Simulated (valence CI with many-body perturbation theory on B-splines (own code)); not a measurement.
## Which ion has this spectrum?

A relativistic CI+MBPT calculation for an atom or ion with 5 electrons gives these levels (eV):

| J | Parity | E | g |
| --- | --- | --- | --- |
| 1/2 | odd | 0 | 0.56 |
| 1/2 | even | 471 | 1.93 |
| 3/2 | odd | 6213 | 1.26 |
| 3/2 | even | 6543 | 1.58 |
| 5/2 | even | 6585 | 1.26 |
| 3/2 | even | 6707 | 0.94 |
| 1/2 | even | 6709 | 1.28 |
| 3/2 | odd | 7184 | 1.27 |
| 5/2 | even | 12777 | 1.39 |
| 1/2 | even | 12948 | 1.89 |
| 3/2 | even | 12949 | 1.14 |
| 3/2 | odd | 13315 | 1.41 |
| 5/2 | odd | 13332 | 1.12 |
| 1/2 | odd | 13428 | 0.56 |

The energies are calculated, and their last digits are not significant.

Question: Which is it?
A. Md96+
B. Fm95+
C. Es94+
D. Lr98+

Answer: B. Fm95+, ground level (2s^2 2p1/2) J=1/2.

Run time: the calculation behind this took 73 s on one thread of Arm Neoverse V2. The host was shared, so the time is rough.
